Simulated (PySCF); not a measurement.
**Variants of one PySCF input: CI**

Base input, run as `python input.py` with PySCF 2.14:

```python
from pyscf import gto, dft

mol = gto.M(
    atom='C 0 0 0; I 0 0 2.323',
    basis='def2-svpd',
    ecp={'I': 'def2-svpd'},
    charge=0,
    spin=1,
    verbose=4,
)
mf = dft.UKS(mol, xc='m062x')
mf.kernel()
mf.mulliken_pop()
mf.dip_moment()
print('orbital energies (hartree):', [e[max(0, n-3):n+3].round(4) for e, n in zip(mf.mo_energy, mol.nelec)])
```

Base result: E(SCF) = -335.480123 Eh, ⟨S²⟩ = 0.779, μz(SCF) = 0.22 D. The bond length is a typed value, not an optimised one. No search for the lowest solution was made.

Wall time 17 s on one thread of a shared host.

Each row names what differs from the base; energies in brackets are changes from the base.

| change | result |
| --- | --- |
| level shift (hartree): none → 0.5 | E(SCF) = -335.480122 Eh (+0.0000 eV), 39 cycles, ⟨S²⟩ = 0.779, μz(SCF) = 0.22 D |
| basis set: def2-svpd → x2c-svpall; core potential: on → off; spin-free X2C: off → on | E(SCF) = -7153.482438 Eh, 13 cycles, ⟨S²⟩ = 0.778, μz(SCF) = 0.18 D |
| charge: 0 → 2 [spin-contaminated] | not converged: SCF after 50 cycles |
| smearing width (hartree): none → 0.05 [smearing does not keep the typed spin] | E(SCF) = -335.321788 Eh (+4.3085 eV), μz(SCF) = 0.58 D |
